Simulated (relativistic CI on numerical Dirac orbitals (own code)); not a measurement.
## Level scheme of Am LXVIII

Calculated at this level of theory: Dirac-Coulomb-Breit CI, orbitals from a KLI potential per configuration, model QED (radiative potential, 1s self-energy scaled to tabulated hydrogen-like ionisation energies), unscaled Slater integrals (own radial code, finite nucleus).

Configurations in the expansion (outside the closed core [Ne]): 3s2 3p6 3d10, 3s2 3p6 3d9 4s, 3s2 3p6 3d9 4p, 3s2 3p6 3d9 4d, 3s2 3p5 3d10 4s, 3s2 3p6 3d9 4f, 3s2 3p5 3d10 4p, 3s2 3p6 3d8 4s2, 3s2 3p6 3d8 4s 4p, 3s2 3p5 3d10 4d, 3s2 3p6 3d9 5s, 3s2 3p6 3d8 4s 4d, 3s 3p6 3d10 4s, 3s2 3p5 3d10 4f, 3s2 3p6 3d8 4p2, 3s2 3p5 3d9 4s2. Levels of other configurations are missing.

```
No.    Configuration  Term  J  E (10³ cm⁻¹)    %      Next component (%)  Landé g         jj configuration (%)
  1     3s2 3p6 3d10    1S  0           0.0  100                                                  closed (100)
  2   3s2 3p6 3d9 4s    3D  3       23295.2  100                            1.315             3d5/2^5 4s (100)
  3   3s2 3p6 3d9 4s    1D  2       23318.2   59                   41 3D    1.048             3d5/2^5 4s (100)
  4   3s2 3p6 3d9 4p   3P°  2       24534.0   50                  35 3D°    1.275          3d5/2^5 4p1/2 (100)
  5   3s2 3p6 3d9 4p   3F°  3       24544.3   45                  33 1F°    1.091          3d5/2^5 4p1/2 (100)
  6   3s2 3p6 3d9 4s    3D  1       25070.8  100                            0.476     3d3/2^3 3d5/2^6 4s (100)
  7   3s2 3p6 3d9 4s    3D  2       25083.8   59                   41 1D    1.079     3d3/2^3 3d5/2^6 4s (100)
  8   3s2 3p6 3d9 4p   3F°  2       26305.0   76                  19 1D°    0.744  3d3/2^3 3d5/2^6 4p1/2 (100)
  9   3s2 3p6 3d9 4p   3D°  1       26349.5   50                  32 1P°    0.818  3d3/2^3 3d5/2^6 4p1/2 (100)
 10   3s2 3p6 3d9 4p   3F°  4       27677.1  100                            1.234          3d5/2^5 4p3/2 (100)
 11   3s2 3p6 3d9 4p   1D°  2       27696.6   48                  40 3P°    1.189           3d5/2^5 4p3/2 (99)
 12   3s2 3p6 3d9 4p   1P°  1       27710.2   60                  31 3P°    1.089           3d5/2^5 4p3/2 (99)
 13   3s2 3p6 3d9 4p   3D°  3       27737.6   71                  26 1F°    1.223          3d5/2^5 4p3/2 (100)
 14   3s2 3p6 3d9 4d    3P  1       29376.7   47                   37 3S    1.533           3d5/2^5 4d3/2 (98)
 15   3s2 3p6 3d9 4p   3P°  0       29419.5  100                                   3d3/2^3 3d5/2^6 4p3/2 (100)
 16  3s2 3p5 3d10 4s   3P°  2       29434.0   66   18 3s2 3p6 3d9 4p 3D°    1.324              3p3/2^3 4s (66)
 17   3s2 3p6 3d9 4d    3G  4       29436.4   51                   40 1G    1.031          3d5/2^5 4d3/2 (100)
 18   3s2 3p6 3d9 4p   3P°  1       29436.5   33                  31 3D°    1.047   3d3/2^3 3d5/2^6 4p3/2 (70)
 19   3s2 3p6 3d9 4d    3D  2       29452.4   50                   28 3P    1.165           3d5/2^5 4d3/2 (99)
 20   3s2 3p6 3d9 4p   3F°  3       29468.8   53                  40 1F°    1.051  3d3/2^3 3d5/2^6 4p3/2 (100)
 21   3s2 3p6 3d9 4d    3F  3       29483.6   49                   23 1F    1.070          3d5/2^5 4d3/2 (100)
 22   3s2 3p6 3d9 4p   3D°  2       29536.3   36  34 3s2 3p5 3d10 4s 3P°    1.206   3d3/2^3 3d5/2^6 4p3/2 (66)
 23  3s2 3p5 3d10 4s   1P°  1       29540.6   47                  23 3P°    1.126              3p3/2^3 4s (70)
 24   3s2 3p6 3d9 4d    1P  1       30041.0   57                   25 3S    1.152           3d5/2^5 4d5/2 (99)
 25   3s2 3p6 3d9 4d    3G  5       30060.0  100                            1.186          3d5/2^5 4d5/2 (100)
 26   3s2 3p6 3d9 4d    3D  3       30109.2   61                   36 1F    1.182          3d5/2^5 4d5/2 (100)
 27   3s2 3p6 3d9 4d    1D  2       30124.5   48                   43 3P    1.175          3d5/2^5 4d5/2 (100)
 28   3s2 3p6 3d9 4d    3F  4       30130.7   81                   19 1G    1.187          3d5/2^5 4d5/2 (100)
 29   3s2 3p6 3d9 4d    3P  0       30408.1   72                   28 1S                    3d5/2^5 4d5/2 (89)
 30  3s2 3p5 3d10 4p    3P  1       30716.7   48                   30 3S    1.482           3p3/2^3 4p1/2 (97)
 31  3s2 3p5 3d10 4p    3D  2       30719.1   50                   33 1D    1.142           3p3/2^3 4p1/2 (99)
 32   3s2 3p6 3d9 4d    3G  3       31203.4   83                   16 1F    0.782  3d3/2^3 3d5/2^6 4d3/2 (100)
 33   3s2 3p6 3d9 4d    3D  1       31206.3   54                   37 1P    0.804   3d3/2^3 3d5/2^6 4d3/2 (99)
 34   3s2 3p6 3d9 4d    3F  2       31276.8   66                   29 1D    0.788  3d3/2^3 3d5/2^6 4d3/2 (100)
 35   3s2 3p6 3d9 4d    1S  0       31642.2   71                   28 3P            3d3/2^3 3d5/2^6 4d3/2 (88)
 36   3s2 3p6 3d9 4f   3P°  0       31791.2  100                                           3d5/2^5 4f5/2 (100)
 37   3s2 3p6 3d9 4d    3P  1       31822.2   51                   29 3S    1.462  3d3/2^3 3d5/2^6 4d5/2 (100)
 38   3s2 3p6 3d9 4f   3P°  1       31833.9   68                  32 3D°    1.163           3d5/2^5 4f5/2 (95)
 39   3s2 3p6 3d9 4d    3G  4       31853.6   49                   40 1G    1.037  3d3/2^3 3d5/2^6 4d5/2 (100)
 40   3s2 3p6 3d9 4f   3H°  5       31869.9   52                  44 1H°    1.011          3d5/2^5 4f5/2 (100)
 41   3s2 3p6 3d9 4d    3D  2       31877.7   50                   24 3P    1.148  3d3/2^3 3d5/2^6 4d5/2 (100)
 42   3s2 3p6 3d9 4f   3D°  2       31892.5   55                  26 3F°    1.063           3d5/2^5 4f5/2 (98)
 43   3s2 3p6 3d9 4d    3F  3       31898.2   51                   25 1F    1.072  3d3/2^3 3d5/2^6 4d5/2 (100)
 44   3s2 3p6 3d9 4f   3F°  3       31927.1   55                  17 3G°    1.045           3d5/2^5 4f5/2 (98)
 45   3s2 3p6 3d9 4f   3G°  4       31936.0   51                  26 1G°    1.017          3d5/2^5 4f5/2 (100)
 46   3s2 3p6 3d9 4f   3H°  6       32048.6  100                            1.154          3d5/2^5 4f7/2 (100)
 47   3s2 3p6 3d9 4f   1D°  2       32067.2   55                  28 3P°    1.095           3d5/2^5 4f7/2 (98)
 48   3s2 3p6 3d9 4f   3F°  4       32121.0   64                  33 1G°    1.146          3d5/2^5 4f7/2 (100)
 49   3s2 3p6 3d9 4f   3G°  5       32138.8   83                  16 1H°    1.154          3d5/2^5 4f7/2 (100)
 50   3s2 3p6 3d9 4f   1F°  3       32146.5   48                  44 3D°    1.117           3d5/2^5 4f7/2 (98)
 51   3s2 3p6 3d9 4f   1P°  1       32370.5   41                  39 3D°    0.908           3d5/2^5 4f7/2 (92)
 52   3s2 3p6 3d9 4f   3H°  4       33642.0   85                  13 1G°    0.819  3d3/2^3 3d5/2^6 4f5/2 (100)
 53   3s2 3p6 3d9 4f   3F°  2       33672.7   50                  38 1D°    0.875   3d3/2^3 3d5/2^6 4f5/2 (98)
 54   3s2 3p6 3d9 4f   3G°  3       33732.3   70                  25 1F°    0.822  3d3/2^3 3d5/2^6 4f5/2 (100)
 55   3s2 3p6 3d9 4f   3P°  2       33822.8   47                  39 3D°    1.266   3d3/2^3 3d5/2^6 4f7/2 (98)
 56  3s2 3p5 3d10 4p    3D  3       33846.5  100                            1.318          3p3/2^3 4p3/2 (100)
 57  3s2 3p5 3d10 4p    1P  1       33847.9   56                   36 3S    1.311          3p3/2^3 4p3/2 (100)
 58   3s2 3p6 3d9 4f   3H°  5       33856.2   47                  40 1H°    1.029  3d3/2^3 3d5/2^6 4f7/2 (100)
 59   3s2 3p6 3d9 4f   3F°  3       33895.9   42                  36 3D°    1.136  3d3/2^3 3d5/2^6 4f7/2 (100)
 60  3s2 3p5 3d10 4p    3P  2       33906.4   67                   33 1D    1.319          3p3/2^3 4p3/2 (100)
 61   3s2 3p6 3d9 4f   3G°  4       33911.0   46                  28 1G°    1.066  3d3/2^3 3d5/2^6 4f7/2 (100)
 62   3s2 3p6 3d9 4f   1P°  1       33935.7   59                  28 3D°    0.919   3d3/2^3 3d5/2^6 4f5/2 (96)
 63  3s2 3p5 3d10 4p    1S  0       34153.8   63                   36 3P                    3p3/2^3 4p3/2 (98)
 64  3s2 3p5 3d10 4d   3P°  0       35564.7  100                                           3p3/2^3 4d3/2 (100)
 65  3s2 3p5 3d10 4d   3P°  1       35612.0   58                  37 3D°    1.091           3p3/2^3 4d3/2 (99)
 66  3s2 3p5 3d10 4d   3F°  3       35615.0   53                  41 1F°    1.049          3p3/2^3 4d3/2 (100)
 67  3s2 3p5 3d10 4d   3D°  2       35653.9   54                  19 1D°    1.057          3p3/2^3 4d3/2 (100)
 68  3s2 3p5 3d10 4d   3F°  4       36242.2  100                            1.236          3p3/2^3 4d5/2 (100)
 69  3s2 3p5 3d10 4d   1D°  2       36268.7   48                  42 3P°    1.196          3p3/2^3 4d5/2 (100)
 70  3s2 3p5 3d10 4d   1P°  1       36270.0   62                  25 3P°    1.063          3p3/2^3 4d5/2 (100)
```

Energies count from the lowest computed level; ° marks odd parity. Filled j subshells are mostly left out of the jj labels.

The mean weight of the leading LS term, summed over parents, in these 70 levels is 63 %, and that of the leading jj configuration (from the same eigenvectors) 97 %, so the LS labels are nominal.

At this charge energies of transitions that change n are usually good to better than 1 %, and those within a shell (Δn = 0) to a few per cent.

LS names give the leading component of a level, which can be under half, so a name can repeat, a term be missing and a line seem to break the LS rules.

Timing: the run behind this took 0.72 s on one thread (processor not recorded).
